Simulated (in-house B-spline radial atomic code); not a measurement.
**Response and correlation of Mt91+**

Closed shell [Ne] 3s2 3p6. Computed with a B-spline radial code for spherical atoms: Dirac-Hartree-Fock, relativistic RPA (time-dependent Dirac-Hartree-Fock) for the response and second-order many-body perturbation theory for correlation, no-pair Dirac-Coulomb Hamiltonian, finite nucleus.

Command:
```bash
python run_mb.py task.json out
```
Settings (nuclear radius in fm, box in bohr, cutoff in hartree):
```
basis_form          2
Z                   109
core_configuration  [Ne] 3s2 3p6
rms_radius          6.01962
mass_number         277
speed_of_light      137.036
box_radius          1.208
lmax                7
intervals           53
virtual_cutoff      297025.0
```

Time taken, with all properties: 3 s on 1 thread of Intel(R) Xeon(R) Platinum 8259CL CPU @ 2.50GHz, on a shared host.

| multipole (bohr³, bohr⁵, bohr⁷) | uncoupled | coupled RPA |
| --- | --- | --- |
| dipole | 0.00061141 | 0.00061586 |
| quadrupole | 3.2832e-06 | ? |
| octupole | 1.2499e-07 | 1.505e-07 |

(1) What is the coupled quadrupole polarisability?

(2) Which subshells carry the dipole polarisability?

(3) What does the dipole shielding factor come to?

Dipole polarisability at imaginary frequency:

| u (Eh) | α(iu) (bohr³) |
| --- | --- |
| 0 | 0.0006159 |
| 44.1 | 0.0002979 |
| 132 | 0.0001137 |
| 265 | 5.571e-05 |
| 441 | 3.031e-05 |
| 882 | 1.163e-05 |
| 1760 | 3.859e-06 |
| 4410 | 7.349e-07 |

(4) What dispersion coefficients follow for two such ions (the dispersion part alone)?

Lowest J = 1 odd-parity excitations:

| energy (eV) | oscillator strength | leading channel | weight |
| --- | --- | --- | --- |
| 426.71 | 0.0147 | 3p3/2 → d3/2 | 0.995 |
| 962.72 | 0.521 | 3p3/2 → d5/2 | 0.995 |
| 3012.7 | 0.898 | 3p1/2 → d3/2 | 1.0 |
| 5470.9 | 0.583 | 3p3/2 → s1/2 | 1.0 |
| 6803.1 | 0.164 | 3p3/2 → d3/2 | 0.998 |
| 6999 | 1.6 | 3p3/2 → d5/2 | 0.998 |
| 8011.4 | 0.0648 | 3p1/2 → s1/2 | 0.999 |
| 8570.9 | 0.278 | 3s1/2 → p1/2 | 0.999 |

Second-order correlation energy by the highest angular momentum of the excited pair (hartree): s -0.05176, p -0.2758, d -0.6754, f -0.138, g -0.05158, h -0.01871, i -0.008422, k -0.0043.

(5) What is the second-order correlation energy at the partial-wave limit?

## Answers

(1) 3.3438e-06 atomic units, +2 % against the uncoupled value.

(2) 3p3/2 88.2 %, 3p1/2 10.4 %, 3s1/2 0.7 %.

(3) The dipole shielding factor is 0.166, against the exact N/Z = 18/109 = 0.165 of the non-relativistic theorem.

(4) C6 = (3/π)∫α(iu)²du = 1.356e-05 hartree·bohr⁶ and C8 = 6.986e-07 hartree·bohr⁸.

(5) The listed waves sum to -1.2239 hartree; extrapolating the increments as (l + 1/2)⁻⁴ gives -1.2327 hartree, -1.86 eV per electron.
